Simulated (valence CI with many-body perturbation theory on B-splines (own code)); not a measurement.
# Cf⁹²⁺: calculated level list

Method: valence CI with perturbative core correlation (CI+MBPT): four valence electrons over a frozen Dirac-Fock core [He], radial functions for each j: 11 s, 11 p, 9 d, 7 f, 5 g, 2 h, 1 i, with the one-electron correlation potential Σ1 (screened to all orders), the two-electron term Σ2, the three-electron term Σ3, Breit, model QED; selected single and double excitations, second order for the rest (own B-spline code, finite nucleus).

The last digits are not significant, and no measured levels were compared; by estimate large intervals hold to a few tenths of a per cent, small ones and those within an open d or f shell to about a per cent. Among the levels kept, up to 340 cm⁻¹ of a level comes from second order outside the variational space, and about a tenth of that is noise between levels of different J, which matters for small intervals.

Levels 1 to 45 of 80, with energies above the lowest level, (2s^2 2p1/2^2) J=0. "Leading %" is the weight of the configuration and term that name the level; weights of strongly mixed levels are sums over their largest components and can fall short. In the jj column 3d3/2^4 stands for four electrons in 3d with j = 3/2. Lifetimes count E1, E2, E3, M1 and M2 decay at the calculated energies, and are blank where another channel may lead or the interval is too uncertain; long ones can be off by a factor of two.

| No. | Configuration | Term | J | E (eV) | Leading % | Leading jj | Lifetime | g |
| --- | --- | --- | --- | --- | --- | --- | --- | --- |
| 1 | 2s2.2p2 | 3P | 0 | 0 | 67 | 2s^2 2p1/2^2 (100 %) |  |  |
| 2 | 2s2.2p2 | 3P | 1 | 5479 | 100 | 2s^2 2p1/2 2p3/2 (100 %) | 1.09 ps | 1.444 |
| 3 | 2s2.2p2 | 1D | 2 | 5494 | 66 | 2s^2 2p1/2 2p3/2 (100 %) | 57.8 ps | 1.095 |
| 4 | 2s.2p3 | 3P° | 2 | 5972 | 50 | 2s 2p1/2^2 2p3/2 (100 %) | 13.9 ps | 1.439 |
| 5 | 2s.2p3 | 1P° | 1 | 6104 | 32 | 2s 2p1/2^2 2p3/2 (100 %) | 4.04 fs | 1.101 |
| 6 | 2s2.2p2 | 3P | 2 | 11038 | 66 | 2s^2 2p3/2^2 (99 %) | 329 fs | 1.266 |
| 7 | 2s2.2p2 | 1S | 0 | 11135 | 67 | 2s^2 2p3/2^2 (99 %) | 315 fs |  |
| 8 | 2s.2p3 | 5S° | 2 | 11419 | 51 | 2s 2p1/2 2p3/2^2 (100 %) | 16.2 fs | 1.520 |
| 9 | 2s.2p3 | 3D° | 3 | 11464 | 100 | 2s 2p1/2 2p3/2^2 (100 %) | 17.2 fs | 1.258 |
| 10 | 2s.2p3 | 3P° | 0 | 11577 | 100 | 2s 2p1/2 2p3/2^2 (100 %) | 5.25 fs |  |
| 11 | 2s.2p3 | 3S° | 1 | 11610 | 54 | 2s 2p1/2 2p3/2^2 (100 %) | 2.65 fs | 1.282 |
| 12 | 2s.2p3 | 1D° | 2 | 11612 | 74 | 2s 2p1/2 2p3/2^2 (100 %) | 2.69 fs | 1.011 |
| 13 | 2s.2p3 | 3P° | 1 | 11620 | 65 | 2s 2p1/2 2p3/2^2 (100 %) | 4.98 fs | 1.239 |
| 14 | 2p4 | 3P | 2 | 12133 | 67 | 2p1/2^2 2p3/2^2 (99 %) | 2.75 fs | 1.271 |
| 15 | 2p4 | 1S | 0 | 12231 | 66 | 2p1/2^2 2p3/2^2 (99 %) | 2.63 fs |  |
| 16 | 2s.2p3 | 3P° | 2 | 17070 | 50 | 2s 2p3/2^3 (100 %) | 5.39 fs | 1.418 |
| 17 | 2s.2p3 | 1P° | 1 | 17202 | 34 | 2s 2p3/2^3 (100 %) | 2.24 fs | 1.116 |
| 18 | 2p4 | 3P | 1 | 17655 | 100 | 2p1/2 2p3/2^3 (100 %) | 1.79 fs | 1.444 |
| 19 | 2p4 | 1D | 2 | 17670 | 67 | 2p1/2 2p3/2^3 (100 %) | 1.81 fs | 1.091 |
| 20 | 2s2.2p.3s | 3P° | 0 | 20900 | 100 | 2s^2 2p1/2 3s (100 %) | 951 as |  |
| 21 | 2s2.2p.3s | 3P° | 1 | 20903 | 67 | 2s^2 2p1/2 3s (100 %) | 821 as | 1.265 |
| 22 | 2s2.2p.3p | 3D | 1 | 21037 | 74 | 2s^2 2p1/2 3p1/2 (100 %) | 57.3 fs | 0.597 |
| 23 | 2s2.2p.3p | 3P | 0 | 21123 | 66 | 2s^2 2p1/2 3p1/2 (99 %) | 33.1 fs |  |
| 24 | 2s.2p2.3s | 5P | 1 | 21363 | 39 | 2s 2p1/2^2 3s (100 %) | 951 as | 1.947 |
| 25 | 2s.2p2.3s | 3P | 0 | 21427 | 67 | 2s 2p1/2^2 3s (99 %) | 1.00e+03 as |  |
| 26 | 2s.2p2.3p | 3P° | 1 | 21515 | 33 | 2s 2p1/2^2 3p1/2 (100 %) | 521 as | 1.279 |
| 27 | 2s.2p2.3p | 3P° | 0 | 21519 | 54 | 2s 2p1/2^2 3p1/2 (100 %) | 46.5 fs |  |
| 28 | 2s2.2p.3p | 3D | 2 | 22693 | 51 | 2s^2 2p1/2 3p3/2 (100 %) | 21.0 fs | 1.121 |
| 29 | 2s2.2p.3p | 3P | 1 | 22695 | 49 | 2s^2 2p1/2 3p3/2 (100 %) | 24.8 fs | 1.489 |
| 30 | 2s2.2p.3d | 3F° | 2 | 22784 | 75 | 2s^2 2p1/2 3d3/2 (100 %) | 1.16 fs | 0.719 |
| 31 | 2s2.2p.3d | 3D° | 1 | 22813 | 50 | 2s^2 2p1/2 3d3/2 (100 %) | 128 as | 0.821 |
| 32 | 2s.2p2.3p | 3P° | 2 | 23149 | 24 | 2s 2p1/2^2 3p3/2 (75 %) | 786 as | 1.414 |
| 33 | 2s.2p2.3p | 3D° | 1 | 23169 | 29 | 2s 2p1/2^2 3p3/2 (100 %) | 769 as | 1.147 |
| 34 | 2s2.2p.3d | 3F° | 3 | 23178 | 45 | 2s^2 2p1/2 3d5/2 (100 %) | 204 as | 1.073 |
| 35 | 2s2.2p.3d | 3P° | 2 | 23185 | 36 | 2s^2 2p1/2 3d5/2 (75 %) | 267 as | 1.323 |
| 36 | 2s.2p2.3d | 3D | 1 | 23251 | 49 | 2s 2p1/2^2 3d3/2 (100 %) | 1.22 fs | 0.479 |
| 37 | 2s.2p2.3d | 3D | 2 | 23256 | 30 | 2s 2p1/2^2 3d3/2 (100 %) | 1.08 fs | 1.066 |
| 38 | 2p4 | 3P | 0 | 23272 | 66 | 2p3/2^4 (100 %) | 1.34 fs |  |
| 39 | 2s.2p2.3d | 3D | 3 | 23632 | 40 | 2s 2p1/2^2 3d5/2 (100 %) | 204 as | 1.301 |
| 40 | 2s.2p2.3d | 3D | 2 | 23654 | 27 | 2s 2p1/2^2 3d5/2 (100 %) | 204 as | 1.042 |
| 41 | 2s2.2p.3s | 3P° | 2 | 26487 | 99 | 2s^2 2p3/2 3s (99 %) | 1.31 fs | 1.441 |
| 42 | 2s2.2p.3s | 1P° | 1 | 26501 | 66 | 2s^2 2p3/2 3s (99 %) | 679 as | 1.093 |
| 43 | 2s2.2p.3p | 3D | 2 | 26658 | 48 | 2s^2 2p3/2 3p1/2 (98 %) | 29.0 fs | 1.111 |
| 44 | 2s2.2p.3p | 3P | 1 | 26658 | 50 | 2s^2 2p3/2 3p1/2 (98 %) | 27.0 fs | 1.425 |
| 45 | 2s.2p2.3s | 5P | 2 | 26817 | 83 | 2s 2p1/2 2p3/2 3s (99 %) | 1.56 fs | 1.688 |

The ionisation energy to 2s2.2p 2P°_1/2 of the next ion comes out as 36468 eV (NIST: 36500 ± 400 eV (theoretical)). All 80 levels together are meant to be complete up to 28570 eV.

The run behind this took 3.3 min (wall time) on one thread of Arm Neoverse V1. The host was shared, so the time is rough.
